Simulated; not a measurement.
Trend from Ti4+ to Rf4+: ionisation energy by Delta-SCF between NIST ground configurations, and size. All-electron calculation, Dirac Kohn-Sham, PBEsol, spin-unpolarised, spherical densities, finite nucleus; open shells fill j = l - 1/2 first; Fermi nuclear charge, rms radius of each element as measured or else 0.836 A^(1/3) + 0.57 fm. Program: a radial shooting solver on a logarithmic mesh with Libxc functionals.

species  configuration  configuration of the ion  IE (eV)  NIST (eV)       kind   -e(HOMO) (eV)  r at 0.001 e/bohr^3 (bohr)
Ti4+              [Ar]              [Ne] 3s2 3p5   99.389      99.30       exp.  89.049 (3p3/2)                        2.52
Zr4+              [Kr]         [Ar] 3d10 4s2 4p5   80.277      80.35  semi-emp.  72.146 (4p3/2)                        2.89
Hf4+         [Xe] 4f14                 [Xe] 4f13   68.817      68.37  semi-emp.  57.106 (4f7/2)                        2.88
Rf4+         [Rn] 5f14                 [Rn] 5f13   63.832         64     theory  54.462 (5f7/2)                        3.06

Reference values: NIST Atomic Spectra Database (exp. = measured, semi-emp. = semi-empirical, theory = theoretical value adopted there). Spin polarisation and multiplet splitting are left out, so open shells lie too high by an amount that depends on their filling.

Beside tabulated values, note that spin-unpolarised runs miss the spin-polarisation part of the exchange energy of open shells.

Timing: 8 timed runs behind this took 0.04 to 0.16 s of wall time each (median 0.09 s), on one thread (processor not recorded).
